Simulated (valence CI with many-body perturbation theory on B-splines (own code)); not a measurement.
The numbers below are computed, except where a source is named.
# Run record, Rf XLI

Level of theory: configuration interaction combined with many-body perturbation theory (CI+MBPT): four valence electrons over a frozen Dirac-Fock core [Kr] 4d10 4f14, radial functions for each j: 6 s, 6 p, 5 d, 3 f, 1 g, with the one-electron correlation potential Σ1 (screened to all orders), the two-electron term Σ2, the three-electron term Σ3, Breit, model QED; selected single and double excitations, second order for the rest, scaled by the run's own slope (own B-spline code, finite nucleus).

Command, and the settings that its task file holds:

```sh
python run_cv.py task.json out
```

```
atom Rf  Z=104  mass_number=267  rms_radius_fm=5.9532
core [Kr] 4d10 4f14
valence 5s2 5p2
avg = 1
basis = S
breit = 1
cap = 10000
capref = 1200
cscale = 1
de = 0.0
dress = 0
eps = 2e-08
extrap = 1
h = 0.27
hh = 1
l2 = 3
lcore = 6
maxit = 60
n2 = 5
natural = 1
nlev = 21
nno = [3, 3, 3, 2, 1]
nroot = 26
nsp = [3, 3, 2, 1, 0]
pt2 = 1
qed = 1
rpa = 1
s1 = 1
s2 = 3
s3 = 1
screen = 1
tol = 2e-05
whole = 1
```

It took 42 s on 1 thread of Intel(R) Xeon(R) 6975P-C (Granite Rapids), on a shared host.

Log. The first blocks belong to the next ion, which gives the ionisation energy. Fields: 2J, parity (1 odd), roots, reference size, generating configurations, candidates as configurations/state functions, variational space P, stored matrix elements, Davidson steps; e2 is the range of second-order energies in hartree. The first line gives the box (bohr), its intervals, the orbitals and the steps of their self-consistent field. Window is the range of levels sought, series limit the energy at which the first omitted orbital would enter, core excitation an estimate of the first excitation out of the core, left out the lowest levels not solved, and shifts from estimates the range by which levels moved from their first estimate, all in cm⁻¹.

```
rmax 3.6 intervals 57 orbitals 36 references ['5s2 5p2', '5s 5p3', '5s2 5p 5d', '5s2 5p 5f', '5p4'] scf 4 t 1.0
2J=1 par=1 roots 2 ref 34 generators 3 cand 896/1311 P 526/776 nnz 0 it 0
2J=1 par=1 roots 2 ref 34 generators 7 cand 1036/1572 P 633/927 nnz 0 it 0
   second order: generators 16 cand 1467/2202 e2 -0.00000 -0.00000
reference levels 492, estimated 19, window 2392142 1/cm; series limit 5606249, core excitation 2990178
2J=0 par=0 roots 2 ref 27 generators 5 cand 1868/2992 P 738/1027 nnz 0 it 0
2J=0 par=0 roots 2 ref 27 generators 8 cand 2442/4079 P 905/1292 nnz 0 it 0
   second order: generators 12 cand 4107/7582 e2 -0.00001 -0.00000
2J=2 par=0 roots 2 ref 45 generators 3 cand 1366/4978 P 908/2746 nnz 1.1e+06 it 3
2J=2 par=0 roots 2 ref 45 generators 6 cand 2944/12450 P 1156/3489 nnz 1.6e+06 it 4
   second order: generators 16 cand 4798/21440 e2 -0.00001 -0.00001
2J=4 par=0 roots 2 ref 63 generators 4 cand 1669/7644 P 1102/3485 nnz 1.7e+06 it 3
2J=4 par=0 roots 2 ref 63 generators 9 cand 2995/16257 P 1273/4176 nnz 2.2e+06 it 4
   second order: generators 20 cand 4797/30609 e2 -0.00002 -0.00001
2J=4 par=1 roots 3 ref 71 generators 4 cand 2012/8116 P 1018/3590 nnz 1.6e+06 it 4
2J=4 par=1 roots 3 ref 71 generators 12 cand 4235/24441 P 1579/5765 nnz 3.7e+06 it 4
   second order: generators 19 cand 4621/27845 e2 -0.00002 -0.00001
2J=2 par=1 roots 2 ref 60 generators 3 cand 1163/3529 P 1244/3466 nnz 1.5e+06 it 4
2J=2 par=1 roots 2 ref 60 generators 10 cand 3438/15739 P 1446/4171 nnz 2e+06 it 4
   second order: generators 18 cand 5020/24310 e2 -0.00001 -0.00001
left out: unestimated 3472476, estimated 2730150, shifts from estimates 0 to 6
operators 3.9
```

The Davidson iterations converged. The settings are bad on purpose, so the numbers may not be properties of the ion.

No measured spectrum was set against this ion. As an estimate, large intervals hold to a few tenths of a per cent, small ones and those within an open d or f shell to about a per cent. The list stops below the first excitations out of the core. The start configuration was taken from a lighter ion of the sequence.

```yaml
Valence_energy: -261.4038 hartree
Ionisation_energy: 1664.4 eV
Reference_configurations_for_the_orbitals: 5s2 5p2, 5s 5p3, 5s2 5p 5d, 5s2 5p 5f, 5p4
Radial_orbitals: 36
Box_radius: 3.642 bohr
Largest_variational_space: 5765
Lowest_levels: (5s^2 5p1/2^2) J=0 0, (5s^2 5p1/2 5p3/2) J=1 1290800, (5s^2 5p1/2 5p3/2) J=2 1315000, (5s 5p1/2^2 5p3/2) J=2 2046400, (5s 5p1/2^2 5p3/2) J=1 2115200 cm⁻¹
```

Levels are named by their leading jj configuration (3d3/2^4 stands for four electrons in 3d with j = 3/2), which in mixed levels can hold well under half, so a name can repeat and another be missing.
